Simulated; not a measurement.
Cm XXI, configuration [Xe] 4f14 5d8.

Method: Dirac Kohn-Sham, PBE, spin-unpolarised, spherical densities, point nucleus; open shells are shared between the two j in proportion to 2j + 1; computed with a radial shooting solver on a logarithmic mesh with Libxc functionals.

Energy parts (eV):
total: -849957.79
kinetic: 1071285.46
electron-nucleus: -2188350.94
Hartree: 280759.92
exchange-correlation: -13652.23

Orbitals (lengths in bohr, moments of r in powers of bohr):
orbital  occ.  eigenvalue (eV)  <1/r>      <r^2>
1s1/2       2        -129078.3  133.4  0.0002309
2s1/2       2        -24856.43  34.02   0.003379
2p1/2       2        -24005.28  33.86   0.002308
2p3/2       4        -19260.44  23.94   0.003469
3s1/2       2        -6683.198  12.30    0.02190
3p1/2       2        -6298.480  12.18    0.01960
3p3/2       4        -5192.100  9.550    0.02566
3d3/2       4        -4597.671  9.453    0.01914
3d5/2       6        -4379.043  8.949    0.02074
4s1/2       2        -2059.379  5.285     0.1003
4p1/2       2        -1884.216  5.166    0.09950
4p3/2       4        -1587.965  4.266     0.1257
4d3/2       4        -1313.682  4.092     0.1233
4d5/2       6        -1259.876  3.916     0.1314
4f5/2       6        -899.3335  3.672     0.1207
4f7/2       8        -884.6822  3.606     0.1245
5s1/2       2        -778.8147  2.432     0.4015
5p1/2       2        -706.9780  2.330     0.4259
5p3/2       4        -627.0484  2.012     0.5220
5d3/2     3.2        -518.8591  1.845     0.5962
5d5/2     4.8        -505.5115  1.785     0.6271
6s1/2       0        -394.2904  1.294      1.311
6p1/2       0        -364.0700  1.235      1.425
6p3/2       0        -335.7140  1.112      1.667

The highest occupied level is 5d5/2 at -505.51 eV. Summed over all electrons, <r^2> = 12.98 bohr^2, which gives a Langevin (diamagnetic) susceptibility term of -10.3 x 10^-6 cm^3/mol.

Time and hardware: the run behind this took 0.15 s (wall time) on one thread (processor not recorded).
